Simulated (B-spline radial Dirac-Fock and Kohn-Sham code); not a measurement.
Model: Dirac-Fock densities. Program: a radial atomic solver.

Question: This computed X-ray form factor belongs to an atom or ion in its tabulated ground configuration. Which?

```
sin θ/λ (Å⁻¹)      f₀
          0.2  18.958
         0.25  18.935
          0.3  18.907
          0.5  18.742
          0.7  18.500
            1  18.002
          1.1  17.804
            4   9.826
            5   7.955
```

Answer: Ds⁹¹⁺, with 19 electrons in [Ar] 3d1. f₀ tends to the number of electrons as s goes to zero, which the first rows give only roughly, and the rate of fall reflects the nuclear charge, 110.

Question: This computed X-ray form factor belongs to an atom or ion in its tabulated ground configuration. Which?

```tsv
sin θ/λ (Å⁻¹)	f₀
0.09	9.994
0.1	9.993
0.15	9.983
0.26	9.950
0.31	9.929
0.54	9.786
1.11	9.136
1.33	8.792
1.91	7.719
```

Answer: Xe⁴⁴⁺, with 10 electrons in [He] 2s2 2p6. f₀ tends to the number of electrons as s goes to zero, which the first rows give only roughly, and the rate of fall reflects the nuclear charge, 54.
